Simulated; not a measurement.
Two members of one family (Series SiHMe2X), computed with an electronic-structure code in the gas phase; def2 core potentials for I, no spin–orbit coupling. Binding counts from free atoms in the multiplicity of their measured ground term, without zero-point energy. A dash marks a value that wasn't run or was left out as unsound. The structures are stationary points that may keep the symmetry of their start. Remarks come from the PBE and PBE0 runs and from stability tests at other levels; not every state was tested. HOMO above LUMO (over both spins in singlets and doublets, within one spin in higher multiplets; at PBE or PBE0), or a gap under 0.15 eV within one spin, warns that the state may not be the lowest or that an electron is smeared out.

First: SiHMe2I (singlet, charge 0, PBE-D4/def2-SVP geometry).

```xyz
11

Si   -0.159    0.637   -0.133
H     0.517    1.812   -0.786
C     0.780    0.100    1.407
H     0.876    0.937    2.127
H     1.800   -0.240    1.127
H     0.258   -0.737    1.913
C    -0.384   -0.770   -1.363
H    -0.957   -0.435   -2.250
H    -0.928   -1.615   -0.896
H     0.608   -1.135   -1.704
I    -2.410    1.445    0.559
```

```csv
level,HOMO (eV),LUMO (eV),gap (eV),vertical IE (eV),binding per atom (eV)
PBE-D4/def2-SVP,-6.12,-0.92,5.20,–,3.66
r2SCAN-D4/def2-TZVP,-6.54,-0.75,5.79,9.39,3.63
B97M-V/def2-TZVP,-6.55,-0.76,5.79,–,3.63
PBE0-D4/def2-TZVP,-7.38,-0.21,7.16,9.47,3.63
LC-ωPBE/def2-TZVP,-9.97,1.94,11.91,–,3.60
```

Remarks: gap within one spin near zero at PBE or PBE0 (+1 doublet).

Second: SiHMe2F (singlet, charge 0, PBE-D4/def2-SVP geometry).

```xyz
11

Si    0.210   -0.667    0.137
H     0.198   -1.463    1.415
C     1.323    0.834    0.297
H     2.366    0.535    0.528
H     0.971    1.499    1.113
H     1.333    1.421   -0.644
C    -1.535   -0.203   -0.374
H    -2.169   -1.102   -0.502
H    -1.527    0.354   -1.335
H    -2.010    0.443    0.393
F     0.840   -1.650   -1.028
```

What does the change do? Estimate second minus first.


| level | Δ HOMO (eV) | Δ LUMO (eV) | Δ gap (eV) | Δ vertical IE (eV) | Δ binding per atom (eV) |
| --- | --- | --- | --- | --- | --- |
| PBE-D4/def2-SVP | -1.25 | 1.49 | 2.74 | – | 0.28 |
| r2SCAN-D4/def2-TZVP | -1.26 | 1.30 | 2.56 | 1.42 | 0.28 |
| B97M-V/def2-TZVP | -1.36 | 1.13 | 2.49 | – | 0.28 |
| PBE0-D4/def2-TZVP | -1.50 | 1.20 | 2.70 | 1.54 | 0.26 |
| LC-ωPBE/def2-TZVP | -1.68 | 1.19 | 2.87 | – | 0.29 |

Remarks: gap within one spin near zero at PBE or PBE0 (+1 doublet), HOMO above LUMO (+1 doublet).

Wall-clock times with 11 atoms in the input: PBE-D4/def2-SVP single point (2 runs), 1.1 to 1.2 s each; LC-wPBE/def2-TZVP single point (2 runs), 1.4 to 2.3 s each; PBE-D4/def2-SVP relaxation (2 runs), 4 to 7.5 s each; B97M-V/def2-TZVP single point (2 runs), 4.8 to 9 s each; PBE0-D4/def2-TZVP single point (6 runs), 1.5 to 16 s each; r2SCAN-D4/def2-TZVP single point (6 runs), 2.9 to 23 s each. They ran on 4 threads of Arm Neoverse V1. Launch command: `dft run in.yaml --threads 4 --pin off --events-out ev --progress --plain --max-ram 3916MiB`. The times give a sense of scale, and aren't a controlled comparison. The hosts were shared with other jobs. The program was a development build.
